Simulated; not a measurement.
Polarisabilities and homonuclear dispersion coefficients (atomic units). Code: a radial shooting solver on a logarithmic mesh with Libxc functionals. Model: scalar-relativistic Kohn-Sham, LDA (Slater exchange, Perdew-Wang correlation), spin-unpolarised, spherical densities, finite nucleus; Fermi nuclear charge, rms radius of each element as measured or else 0.836 A^(1/3) + 0.57 fm. Response by self-consistent Sternheimer equations with the Hartree and adiabatic LDA kernel, the relativistic mass of each level held fixed and spin-orbit coupling left out. For heavy and open-shell atoms this level of theory can miss by tens of per cent. "Uncoupled" leaves out the induced potential. Quadrupole and octupole values are given only where no p, d or f shell is open.

species      configuration  alpha1 (bohr^3)  alpha1, uncoupled  alpha2 (bohr^5)  alpha3 (bohr^7)     C6      C8  recommended alpha1
Sg3+         [Rn] 5f14 6d3            10.81              17.17                -                -  73.08       -                   -
Sm3+              [Xe] 4f5            6.454              12.19                -                -  36.85       -                   -
Se3+     [Ar] 3d10 4s2 4p1            6.318              10.40                -                -  22.22       -                   -
Sn       [Kr] 4d10 5s2 5p2            63.35              93.76                -                -  688.4       -            53 +/- 6
No           [Rn] 5f14 7s2            101.3              175.0             1920            39820   1337  124000           110 +/- 6
Te       [Kr] 4d10 5s2 5p4            41.33              65.30                -                -  456.0       -            38 +/- 4

Recommended values: Schwerdtfeger and Nagle, table of static dipole polarisabilities (2023 update), measured or computed.

Beside tabulated values, note that spin-unpolarised runs miss the spin-polarisation part of the exchange energy of open shells.

Timing: 6 timed runs behind this took 0.51 to 1.4 s of wall time each (median 0.81 s), on one thread (processor not recorded).
